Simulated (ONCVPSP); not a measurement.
**Building the ONCV potential for promethium (Pm) (PBE, scalar-relativistic).**

```
Element                 : Pm (Z = 61)
Generator               : ONCVPSP 4.0.1
Type                    : optimised norm-conserving Vanderbilt (ONCV)
Functional              : PBE
Relativity              : scalar-relativistic
Frozen core             : [Kr] 4d10 5s2
Valence charge          : 13
Reference configuration : 4f5 5p6 6s0.5 (charge +1.5)
Partial waves           : 6s: rc 3.20 bohr, ncon 5, nbas 9, qcut 2.3 1/bohr, 2 projectors, debl 1.2 Ha; 5p: rc 2.45 bohr, ncon 4, nbas 9, qcut 6.5 1/bohr, 3 projectors, debl 3.7 Ha; d scattering state at 0.28 Ha: rc 2.80 bohr, ncon 3, nbas 7, qcut 3.3 1/bohr, 3 projectors, debl 3.7 Ha; 4f: rc 1.60 bohr, ncon 3, nbas 7, qcut 11.2 1/bohr, 2 projectors, debl 0.7 Ha
Local potential         : polynomial inside 1.30 bohr (lpopt 4, dvloc0 2 Ha)
Core correction         : Teter function, fcfact 4, rcfact 1.5
```

(1) Is a potential produced?

Answers

(1) No. ONCVPSP 4.0.1 stopped with "ERROR pspot: first pseudo wave function has node, program will stop": the optimised pseudo-wave of the first projector has a node, so the radial equation cannot be inverted for a potential. It happened in the s channel.

Cost: the ONCVPSP run behind this lasted 0.54 s of wall time on one thread (processor not recorded).
